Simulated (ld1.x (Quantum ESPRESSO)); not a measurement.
## chlorine (Cl) PAW: all-electron and pseudo phase curves

ld1.x (Quantum ESPRESSO) 7.5 input, shortened:

```
&input
   title='Cl', zed=17., rel=2, dft='PBE', iswitch=3,
   config='[Ne] 3s2 3p4.5 3d-2', rel_dist='average'
 /
 &inputp
   pseudotype=3, lpaw=.true., tm=.true., lloc=-1, rcloc=1.20,
   nlcc=.true., new_core_ps=.true.,
   which_augfun='PSQ', rmatch_augfun_nc=.true.
 /
5
3S  1  0   2.00   0.00  1.20  1.30  0.0
3S  1  0   0.00  -1.00  1.20  1.30  0.0
3P  2  1   4.50   0.00  1.10  1.25  0.0
3P  2  1   0.00  -0.25  1.10  1.25  0.0
3D  3  2  -2.00  -0.15  1.05  1.10  0.0
 &test
   configts(1)='3s2 3p4.5'
 /
```

Open shells are filled in proportion to 2j + 1 (rel_dist='average').

The phase is arctan(r·u′/u) with u = r·R(r), unwrapped; energies in Ry, scanned from -4 to 5 Ry. A pole is an energy at which the radial function vanishes at the test radius. The pseudo phase is shifted by a multiple of π to meet the all-electron one at the reference energy, and phase errors are pseudo minus all-electron; the curves can meet again beyond the range given. Levels narrower than the energy grid can be missing from the lists of poles.

```json
{"channel": "s", "radius (bohr)": "1.40", "reference energy (Ry)": "-1.92", "poles, all-electron": "4.55", "poles, pseudo": "4.49", "unbroken range about the reference energy with phases within 0.05 rad": "the whole range", "phase error 1 Ry above the reference energy (rad)": "-0.000"}
{"channel": "p1/2", "radius (bohr)": "1.40", "reference energy (Ry)": "-1.02", "poles, all-electron": "none", "poles, pseudo": "none", "unbroken range about the reference energy with phases within 0.05 rad": "the whole range", "phase error 1 Ry above the reference energy (rad)": "-0.000"}
{"channel": "p3/2", "radius (bohr)": "1.40", "reference energy (Ry)": "-1.01", "poles, all-electron": "none", "poles, pseudo": "none", "unbroken range about the reference energy with phases within 0.05 rad": "the whole range", "phase error 1 Ry above the reference energy (rad)": "-0.000"}
{"channel": "d3/2", "radius (bohr)": "1.40", "reference energy (Ry)": "-0.15", "poles, all-electron": "none", "poles, pseudo": "none", "unbroken range about the reference energy with phases within 0.05 rad": "the whole range", "phase error 1 Ry above the reference energy (rad)": "+0.001"}
{"channel": "d5/2", "radius (bohr)": "1.40", "reference energy (Ry)": "-0.15", "poles, all-electron": "none", "poles, pseudo": "none", "unbroken range about the reference energy with phases within 0.05 rad": "the whole range", "phase error 1 Ry above the reference energy (rad)": "+0.001"}
```

The ghost test of this file was not conclusive.

Phases in the s channel:

```json
{"E (Ry)": "-4.00", "all-electron": "0.810", "pseudo": "0.810"}
{"E (Ry)": "-3.76", "all-electron": "0.741", "pseudo": "0.741"}
{"E (Ry)": "-3.52", "all-electron": "0.660", "pseudo": "0.660"}
{"E (Ry)": "-3.28", "all-electron": "0.562", "pseudo": "0.562"}
{"E (Ry)": "-3.04", "all-electron": "0.445", "pseudo": "0.445"}
{"E (Ry)": "-2.80", "all-electron": "0.307", "pseudo": "0.307"}
{"E (Ry)": "-2.56", "all-electron": "0.149", "pseudo": "0.149"}
{"E (Ry)": "-2.32", "all-electron": "-0.027", "pseudo": "-0.027"}
{"E (Ry)": "-2.08", "all-electron": "-0.210", "pseudo": "-0.210"}
{"E (Ry)": "-1.84", "all-electron": "-0.389", "pseudo": "-0.389"}
{"E (Ry)": "-1.60", "all-electron": "-0.554", "pseudo": "-0.554"}
{"E (Ry)": "-1.36", "all-electron": "-0.699", "pseudo": "-0.699"}
{"E (Ry)": "-1.12", "all-electron": "-0.823", "pseudo": "-0.823"}
{"E (Ry)": "-0.88", "all-electron": "-0.927", "pseudo": "-0.927"}
{"E (Ry)": "-0.64", "all-electron": "-1.014", "pseudo": "-1.014"}
{"E (Ry)": "-0.40", "all-electron": "-1.086", "pseudo": "-1.086"}
{"E (Ry)": "-0.16", "all-electron": "-1.148", "pseudo": "-1.148"}
{"E (Ry)": "0.08", "all-electron": "-1.200", "pseudo": "-1.200"}
{"E (Ry)": "0.32", "all-electron": "-1.244", "pseudo": "-1.245"}
{"E (Ry)": "0.56", "all-electron": "-1.283", "pseudo": "-1.283"}
{"E (Ry)": "0.80", "all-electron": "-1.317", "pseudo": "-1.317"}
{"E (Ry)": "1.04", "all-electron": "-1.347", "pseudo": "-1.347"}
{"E (Ry)": "1.28", "all-electron": "-1.373", "pseudo": "-1.373"}
{"E (Ry)": "1.52", "all-electron": "-1.396", "pseudo": "-1.397"}
{"E (Ry)": "1.76", "all-electron": "-1.417", "pseudo": "-1.418"}
{"E (Ry)": "2.00", "all-electron": "-1.437", "pseudo": "-1.437"}
{"E (Ry)": "2.24", "all-electron": "-1.454", "pseudo": "-1.455"}
{"E (Ry)": "2.48", "all-electron": "-1.470", "pseudo": "-1.471"}
{"E (Ry)": "2.72", "all-electron": "-1.485", "pseudo": "-1.486"}
{"E (Ry)": "2.96", "all-electron": "-1.499", "pseudo": "-1.500"}
{"E (Ry)": "3.20", "all-electron": "-1.511", "pseudo": "-1.512"}
{"E (Ry)": "3.44", "all-electron": "-1.523", "pseudo": "-1.525"}
{"E (Ry)": "3.68", "all-electron": "-1.535", "pseudo": "-1.536"}
{"E (Ry)": "3.92", "all-electron": "-1.545", "pseudo": "-1.547"}
{"E (Ry)": "4.16", "all-electron": "-1.555", "pseudo": "-1.557"}
{"E (Ry)": "4.40", "all-electron": "-1.565", "pseudo": "-1.567"}
{"E (Ry)": "4.64", "all-electron": "-1.574", "pseudo": "-1.577"}
{"E (Ry)": "4.88", "all-electron": "-1.583", "pseudo": "-1.586"}
```

The run behind this took 1.8 s of wall time on one thread (processor not recorded).
